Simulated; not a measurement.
Ra+, configuration [Rn] 7s1. All-electron calculation, scalar-relativistic Kohn-Sham, LDA (Slater exchange, VWN5 correlation), spin-polarised, spherical densities, point nucleus; open shells are filled with parallel spins first (spin-orbit coupling, left out, can overturn this in heavy ions). Program: a radial shooting solver on a logarithmic mesh with Libxc functionals.

Unscreened Slater integrals over Kohn-Sham orbitals (hartree). They are taken over the spin-up orbitals. Empty in this configuration: 6d.

integral,value
"F0(7s,7s)",0.21277
"F0(7s,6p)",0.25822
"G1(7s,6p)",0.028398
"F0(7s,6s)",0.26510
"G0(7s,6s)",0.011628
"F0(7s,5d)",0.27599
"G2(7s,5d)",0.010452
"F0(7s,6d)",0.22826
"G2(7s,6d)",0.097515
"F0(6p,6p)",0.43141
"F2(6p,6p)",0.23473
"F0(6p,6s)",0.47405
"G1(6p,6s)",0.29372
"F0(6p,5d)",0.52930
"F2(6p,5d)",0.17283
"G1(6p,5d)",0.055070
"G3(6p,5d)",0.050883
"F0(6p,6d)",0.30556
"F2(6p,6d)",0.13270
"G1(6p,6d)",0.13384
"G3(6p,6d)",0.083371
"F0(6s,6s)",0.53862
"F0(6s,5d)",0.63525
"G2(6s,5d)",0.11667
"F0(6s,6d)",0.31679
"G2(6s,6d)",0.058293
"F0(5d,5d)",0.90322
"F2(5d,5d)",0.47800
"F4(5d,5d)",0.32387
"F0(5d,6d)",0.33062
"F2(5d,6d)",0.059822
"F4(5d,6d)",0.023528
"G0(5d,6d)",0.010253
"G2(5d,6d)",0.013158
"G4(5d,6d)",0.011091
"F0(6d,6d)",0.25374
"F2(6d,6d)",0.13282
"F4(6d,6d)",0.087415

The calculation behind this needed 0.52 s of wall time on one thread (processor not recorded).
